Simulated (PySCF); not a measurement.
Isomers C9H8O:

A. SMILES O=C(/C=C\C#CC#CC)C
B. trans-cinnamaldehyde
C. `C#Cc1cccc(OC)c1`

Spectrum 1. $^{1}$H NMR (400 MHz, computed): δ 9.98 (d, 1H), 7.97 (d, 2H), 7.77 (m, 2H), 7.74 (m, 1H), 7.25 (d, 1H), 6.99 (m, 1H). $^{13}$C{$^{1}$H} NMR (computed): δ 196.5 (CH), 159.5 (CH), 139.5 (C), 137.7 (CH), 135.2 (CH), 134.8 (CH), 133.8 (CH).

Spectrum 2. $^{1}$H NMR (400 MHz, computed): δ 7.53 (m, 1H), 7.46 (m, 1H), 7.24 (d, 1H), 7.01 (s, 1H), 3.93 (s, 3H), 2.76 (s, 1H). $^{13}$C{$^{1}$H} NMR (computed): δ 166.5 (C), 134.9 (CH), 131.4 (CH), 127.6 (C), 124.7 (CH), 117.7 (CH), 89.6 (C), 86.6 (CH), 55.7 (CH3).

Spectrum 3. $^{1}$H NMR (400 MHz, computed): δ 6.80 (d, 1H), 6.23 (d, 1H), 2.35 (s, 3H), 2.18 (s, 3H). $^{13}$C{$^{1}$H} NMR (computed): δ 196.4 (C), 144.7 (CH), 130.1 (CH), 107.7 (C), 101.3 (C), 78.6 (C), 73.0 (C), 34.1 (CH3), 6.7 (CH3).

[PySCF 2.14: shielding tensors at PBE0/pcSseg-1 (GIAO); GFN2-xTB geometry; fast rotation and ring inversion assumed for equivalent nuclei; one computed conformer; relativity neglected; isolated molecule]

Chemical shifts δ = σref − σ; $^{1}$H, $^{13}$C vs TMS, all at this level. Where no couplings were computed, multiplicities follow the n + 1 count of equivalent neighbours, and m marks all less simple cases (inequivalent or close neighbours, rings, F or P nearby). Shifts are as computed. Against solution values, carbons near 30 ppm lie about +3 ppm off and those near 130 ppm about +5 ppm. Of 1211 compounds with measured shifts, 218 miss one by over three times the rms of a fit or turn the order of signals round; such compounds aren't used in these exercises.

Task: Which spectrum belongs to which compound?

Result: 1–B, 2–C, 3–A.

- Spectrum 1 (B): 7 $^{13}$C signals; δC 196.5 is an aldehyde carbonyl carbon; δC 159.5 is a β carbon of a C=C–C=O unit.
- Spectrum 2 (C): 9 $^{13}$C signals; δC 166.5 is an aromatic carbon bearing oxygen; δC 134.9 is an aromatic CH.
- Spectrum 3 (A): 9 $^{13}$C signals; δC 196.4 is a ketone carbonyl carbon; δC 144.7 is an α carbon of a C=C–C=O unit.

Time and hardware: 3 timed runs behind this (PBE0/pcSseg-1 NMR shielding; inputs of 18 atoms) needed 27 s to 2.4 min of wall time each, on one thread of Intel Xeon 6975P-C or Intel Xeon at 2.5 GHz (where recorded). Some hosts were shared, so the times are rough.
